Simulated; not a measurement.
Harmonic frequencies (cm⁻¹) at PBE0-D4/def2-TZVP from the program: 70, 112, 207, 317, 330, 506, 587, 668, 671, 764, 861, 1806, 1828, 2108, 2119.

Question: Which molecule is it?
A. `ClC1=CC=C1`
B. `[F][InH][GeH3]`
C. `C=NB(F)Br`
D. `[F][GeH2][InH2]`

Answer: D.

Wall-clock times of runs on species here: PBE0-D4/def2-TZVP vibrational analysis (4 runs), 92 s to 3.1 min each. They ran on 2 to 4 threads of Arm Neoverse V1 or Arm Neoverse V2 (where recorded). Some shared hosts; development build.
